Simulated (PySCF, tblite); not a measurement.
Isomers of C6H10NPS, one GFN2-xTB conformer each. Single-point energies are computed at PBE0/pcSseg-1 (PySCF, gas phase, no added dispersion term), electronic only.

```tsv
SMILES	GFN2-xTB relative energy (kcal/mol)
Cc1scpc1N(C)C	5.4
Cc1cpc(N(C)C)s1	0.0
```

Task: What does PBE0/pcSseg-1 give for the same structures?

Result: 
| SMILES | PBE0/pcSseg-1 E (Eh) | PBE0/pcSseg-1 (kcal/mol) | GFN2-xTB (kcal/mol) | point group |
| --- | --- | --- | --- | --- |
| Cc1cpc(N(C)C)s1 | -1028.25398 | 0.0 | 0.0 | C1 |
| Cc1scpc1N(C)C | -1028.24664 | 4.6 | 5.4 | C1 |

Both levels put the same isomer lowest. 

Task: Which frontier levels, dipoles and rotational constants go with these structures?

Result: 
```
         SMILES  HOMO (eV, PBE0/pcSseg-1)  LUMO (eV)  dipole (D)       A, B, C (MHz)
Cc1cpc(N(C)C)s1                     -5.31      -0.43        2.38  2216, 923.0, 660.7
  Cc1scpc1N(C)C                     -5.97      -1.17        1.63   1793, 1068, 728.6
```

Task: What happens when harmonic zero-point energies from GFN2-xTB frequencies are added?

Result: 
```csv
SMILES,ZPE (kcal/mol),electronic (kcal/mol),with ZPE (kcal/mol)
Cc1cpc(N(C)C)s1,92.6,0.0,0.0
Cc1scpc1N(C)C,92.9,4.6,4.9
```

The zero-point energies span 0.3 kcal/mol. The order is unchanged.

Time and hardware: of two of the runs behind this (PBE0/pcSseg-1 NMR shielding; inputs of 19 atoms), the shorter took 34 s of wall time and the longer 78 s, on one thread (processor not recorded).
